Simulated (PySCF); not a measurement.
Here is a job for PySCF.
```python
from pyscf import gto, scf, dft

mol = gto.M(
    atom='''
C    -1.15412904   -0.13368505   -0.00475851
O    -0.72670803   -1.11946687    0.60148897
O     0.00963198    0.80173294   -0.46742437
C     1.28691312    0.41218812   -0.14832584
H     1.79443639    1.15884469    0.49102832
H     1.24026991   -0.54555805    0.40753573
H     1.90519756    0.25756633   -1.05257476
''',
    basis='pcseg-1',
    charge=-1,
    verbose=4,
)

mf = dft.RKS(mol)
mf.xc = 'camb3lyp'
mf.kernel()
```

What HOMO-LUMO gap does PySCF with CAMB3LYP/pcseg-1 give?

8.11 eV. The LUMO of this anion lies above zero, so it is unbound, and pcseg-1 has no diffuse functions: the basis sets this gap, which would shrink with diffuse functions.

What is the computed nuclear repulsion energy (CAMB3LYP/pcseg-1)?

110.6590 Eh

What HOMO energy does CAMB3LYP/pcseg-1 give?

-0.88 eV, without the diffuse functions that an anion's levels need.

What number of basis functions does CAMB3LYP/pcseg-1 give?

71

Roughly what does it cost on one core?

roughly 17 core-seconds.
